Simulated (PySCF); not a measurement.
Al(Cl)2(OH)(MeCN) (C2H4AlCl2NO), SMILES CC#N.[OH][Al]([Cl])[Cl] (of its parts, which are bonded in the computed structure), neutral, multiplicity 1.

Geometry optimised at PBE-D3(BJ)/def2-SVP. Other conformers were not sampled.

Computed with B3LYP/def2-TZVP (PySCF).

The molecule is in vacuum.

Computed frontier levels, gap, dipole moment and polarisability:
| Item | Value |
|---|---|
| highest occupied level | -7.58 eV |
| lowest empty level | -1.66 eV |
| orbital gap | 5.92 eV |
| dipole moment | 8.37 D |
| quadrupole, principal values (traceless, Buckingham form, about the centre of nuclear charge) | -21.00, -15.64, 36.64 D·Å |
| mean static polarisability | 79.6 bohr³ (11.80 Å³) |
| polarisability, principal values | 67.4, 75.6, 95.8 bohr³ |
